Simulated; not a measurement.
Values are calculated unless marked as measured or tabulated.
Cl11+, configuration [He] 2s2 2p2.

Level of theory: scalar-relativistic Kohn-Sham, r2SCAN, spin-polarised, spherical densities, finite nucleus; open shells are filled with parallel spins first; meta-GGA in the generalised Kohn-Sham scheme; Fermi nuclear charge, rms radius 3.3654 fm (a radial shooting solver on a logarithmic mesh with Libxc functionals).

Energy parts (hartree):
| part | energy |
|---|---|
| total | -382.61361 |
| kinetic | 384.95942 |
| electron-nucleus | -816.84892 |
| Hartree | 66.74034 |
| exchange-correlation | -17.46444 |

Orbitals (lengths in bohr, moments of r in powers of bohr; r(90%) holds 90 % of the orbital's charge):
\begin{tabular}{lrrrrrr}
orbital & occ. & eigenvalue (hartree) & <1/r> & r(90%) & <r> & <r^4> \\ \hline
1s up & 1 & -118.2578 & 16.71 & 0.162 & 0.09064 & 0.0003136 \\
1s down & 1 & -117.9322 & 16.75 & 0.161 & 0.09033 & 0.0003081 \\
2s up & 1 & -22.52200 & 3.710 & 0.613 & 0.3993 & 0.05886 \\
2s down & 1 & -21.90978 & 3.642 & 0.621 & 0.4044 & 0.06211 \\
2p up & 2 & -20.74830 & 3.616 & 0.568 & 0.3507 & 0.04311 \\
2p down & 0 & -20.00255 & 3.564 & 0.579 & 0.3570 & 0.04664 \\
3s up & 0 & -8.29924 & 1.466 & 1.45 & 0.9988 & 1.886 \\
3s down & 0 & -7.89279 & 1.537 & 1.43 & 0.9714 & 1.770 \\
3p up & 0 & -7.78151 & 1.432 & 1.45 & 0.9742 & 1.826 \\
3p down & 0 & -7.35688 & 1.504 & 1.42 & 0.9458 & 1.716 \\
\end{tabular}

The highest occupied level is 2p up at -564.59 eV. The density falls to 0.001 e/bohr^3 at r = 1.17 bohr. Spin moment in Bohr magnetons: 2. Summed over all electrons, <r^2> = 0.6992 bohr^2, which gives a Langevin (diamagnetic) susceptibility term of -0.554 x 10^-6 cm^3/mol.

The run behind this took 0.05 s of wall time on one thread (processor not recorded).
